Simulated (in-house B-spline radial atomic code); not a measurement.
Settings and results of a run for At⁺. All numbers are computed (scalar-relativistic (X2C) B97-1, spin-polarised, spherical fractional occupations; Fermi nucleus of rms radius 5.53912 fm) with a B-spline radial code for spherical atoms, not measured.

Command:
```bash
python run_scf.py task.json out
```
Settings (nuclear radius in fm, mass in u):
```
Z                85
configuration    [Xe] 4f14 5d10 6s2 6p4
hamiltonian      x2c
method           b97_1
spin_polarised   True
nucleus          fermi
rms_radius       5.53912
atomic_mass      209.98715
speed_of_light   137.035999084
```

Output (hartree, bohr):
```
 radial grid: 80 intervals, B-splines of order 8, outer radius 60 bohr

 iter        energy (Eh)    residual
    1      -22871.980864    1.01e+00
    2      -22872.952471    1.48e-01
    3      -22873.288547    2.72e-02
    4      -22873.295286    1.24e-02
    5      -22873.296140    1.49e-03
    6      -22873.296214    6.49e-04
    7      -22873.296222    4.38e-05
    8      -22873.296222    1.13e-05
    9      -22873.296222    4.47e-06
   10      -22873.296222    3.88e-07

 total energy                    -22873.29622
 kinetic                           27001.8008
 electron-nucleus                 -58192.9007
 Hartree                            8738.5510
 exact exchange                      -87.0174
 exchange-correlation               -333.7300

 orbital      occ     eigenvalue          <r>       <r^2>       <1/r>       r_max
 1s up      1.000     -3515.3738    0.0143962 0.000295587     121.203    0.008267
 1s down    1.000     -3515.3718    0.0143962 0.000295587     121.203    0.008267
 2s up      1.000      -638.7681    0.0633674  0.00482525     28.6954     0.05412
 2s down    1.000      -638.7673    0.0633674  0.00482525     28.6954     0.05412
 2p up      3.000      -546.6237     0.058105  0.00414967     22.3009      0.0448
 2p down    3.000      -546.6221     0.058105  0.00414968     22.3009      0.0448
 3s up      1.000      -156.7286     0.165276   0.0314048     10.2315      0.1534
 3s down    1.000      -156.7273     0.165277   0.0314048     10.2315      0.1534
 3p up      3.000      -130.3618     0.167458   0.0326451     8.55861      0.1537
 3p down    3.000      -130.3601     0.167459   0.0326453     8.55856      0.1537
 3d up      5.000      -103.2100     0.152783   0.0273178     7.84415      0.1256
 3d down    5.000      -103.2089     0.152782   0.0273177     7.84416      0.1256
 4s up      1.000       -37.4692     0.363261    0.149093     4.28182      0.3441
 4s down    1.000       -37.4669     0.363261    0.149091     4.28175      0.3441
 4p up      3.000       -28.7475     0.387103    0.170402     3.67243       0.363
 4p down    3.000       -28.7449     0.387102    0.170399     3.67237       0.363
 4d up      5.000       -18.6137     0.406374     0.19048     3.26525       0.369
 4d down    5.000       -18.6116     0.406349    0.190455     3.26541       0.369
 5s up      1.000        -7.3741      0.79098    0.700255     1.79119      0.7381
 5s down    1.000        -7.3678     0.791244    0.700679     1.79035      0.7382
 5p up      3.000        -4.8194     0.893784    0.898969      1.5106      0.8185
 5p down    3.000        -4.8140     0.893781    0.898626     1.50999      0.8189
 4f up      7.000        -7.6989      0.41773    0.207051     2.88238      0.3276
 4f down    7.000        -7.6968     0.417696    0.207016     2.88258      0.3276
 5d up      5.000        -1.8702       1.1238      1.4504        1.17       0.966
 5d down    5.000        -1.8612      1.11683     1.42949     1.17572      0.9655
 6s up      1.000        -1.1042      1.93828     4.21491     0.67245       1.722
 6s down    1.000        -1.0327      1.92961     4.19283     0.67989       1.703
 6p up      3.000        -0.5914      2.44197     6.73612    0.519169       2.116
 6p down    1.000        -0.4942      2.53674     7.32631    0.502192       2.133
```

Cost of the run: 0.84 s on 1 thread of Arm Neoverse V1, on a shared host.

Caution: exact exchange at fractional occupations of open shells leaves self-interaction of up to several eV.

One-electron X2C: radii and densities carry no picture-change correction, so inner-shell <1/r> comes out high (for 1s by about 2 % at Z = 33, 5 % at 54, 10 % at 75, 30 % at 118) and <r> low.
